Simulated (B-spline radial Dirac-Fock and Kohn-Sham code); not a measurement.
Bk: non-radiative channels of the L3 vacancy

System: the free berkelium atom in the configuration 1s2 2s2 2p6 3s2 3p6 3d10 4s2 4p6 4d10 4f14 5s2 5p6 5d10 5f11 6s2 6p6 (not the ground configuration).

Level of theory: independent-particle radiative and Coulomb Auger rates from relativistic LDA hole-state orbitals, with Dirac-Fock energies; a B-spline atomic structure program. Kinetic energies are configuration averages from the vacuum level; the two-hole energies are estimated from single-hole states.

```tsv
transition	kinetic energy (eV)	width (meV)	share (%)
L3-M1M3	7835.3	152	3.1
L3-M2M3	8227.6	262	5.4
L3-M1M5	8673.9	52.0	1.1
L3-M2M5	9072.8	88.2	1.8
L3-M3M3	9395.3	283	5.8
L3-M3M4	10017.6	323	6.6
L3-M3M5	10250.9	399	8.2
L3-M4M4	10635.5	44.1	0.9
L3-M4M5	10861.5	858	17.6
L3-M5M5	11091.7	529	10.9
L3-M2N3	12004.2	45.8	0.9
L3-M3N1	12662.9	41.3	0.9
L3-M3N2	12848.2	64.1	1.3
L3-M3N3	13169.1	121	2.5
L3-M3N4	13461.3	76.0	1.6
L3-M3N5	13519.6	92.2	1.9
L3-M4N3	13796.4	51.4	1.1
L3-M5N3	14022.8	71.8	1.5
L3-M4N5	14147.6	141	2.9
L3-M5N4	14315.5	172	3.5
L3-M5N5	14375.0	201	4.1
L3-M5N6	–	52.3	1.1
L3-M5N7	–	44.5	0.9
L3-M5O5	15176.8	40.1	0.8
```

A dash stands for an energy that rests on an unreliable hole state.

The listed channels hold 87 % of the non-radiative rate. Summed by principal shells, of 4.86 eV in all: LMM 62.3 %, LMN 27.6 %, LMO 5.6 %, LNN 2.8 %, LNO 1.1 %, LMP 0.3 %.

Values without a named source are computed, but for edge energies of neutral atoms, which are taken from tables.
